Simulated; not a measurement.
The numbers below are computed, except where a source is named.
Question: All-electron atom: the californium ion Cf42+ in [Kr] 4d10 4f10 (the NIST ground configuration). Level of theory: scalar-relativistic Kohn-Sham, PBEsol, spin-polarised, spherical densities, finite nucleus; open shells are filled with parallel spins first (spin-orbit coupling, left out, can overturn this in heavy ions); Fermi nuclear charge, rms radius 5.84 fm (estimated from 0.836 A^(1/3) + 0.57 fm) (a radial shooting solver on a logarithmic mesh with Libxc functionals). Some entries of the table are withheld. Estimate them.

| orbital | occ. | eigenvalue (hartree) | <1/r> (bohr^-1) |
|---|---|---|---|
| 1s down | 1 | -5038.171 | 138.0 |
| 1s up | 1 | -5038.170 | 138.0 |
| 2s up | 1 | -1014.125 | 32.58 |
| 2s down | 1 | -1014.114 | 32.58 |
| 2p up | 3 | -834.2676 | 26.21 |
| 2p down | 3 | -834.2572 | 26.21 |
| 3s up | 1 | -304.6767 | 11.97 |
| 3s down | 1 | -304.4511 | 11.98 |
| 3p up | 3 | -255.3537 | 10.20 |
| 3p down | 3 | -255.1094 | 10.21 |
| 3d up | 5 | -216.8136 | 9.390 |
| 3d down | 5 | -216.6212 | 9.397 |
| 4s up | 1 | -120.3741 | 5.387 |
| 4s down | 1 | -120.0517 | 5.381 |
| 4p up | 3 | -103.6932 | 4.703 |
| 4p down | 3 | -103.3974 | 4.696 |
| 4d up | 5 | -88.72961 | 4.299 |
| 4d down | 5 | -88.43649 | 4.292 |
| 4f up | 7 | -74.08827 | (1) |
| 4f down | 3 | -73.74410 | (2) |
| 5s up | 0 | (3) | 2.840 |
| 5s down | 0 | (4) | 2.834 |
| 5p up | 0 | -55.90552 | 2.551 |
| 5p down | 0 | -55.77786 | 2.546 |

Answer: 
(1) 4f up <1/r> (bohr^-1): 4.006
(2) 4f down <1/r> (bohr^-1): 4.001
(3) 5s up eigenvalue (hartree): -62.61114
(4) 5s down eigenvalue (hartree): -62.46238

Timing: the run behind this took 0.2 s (wall time) on one thread (processor not recorded).
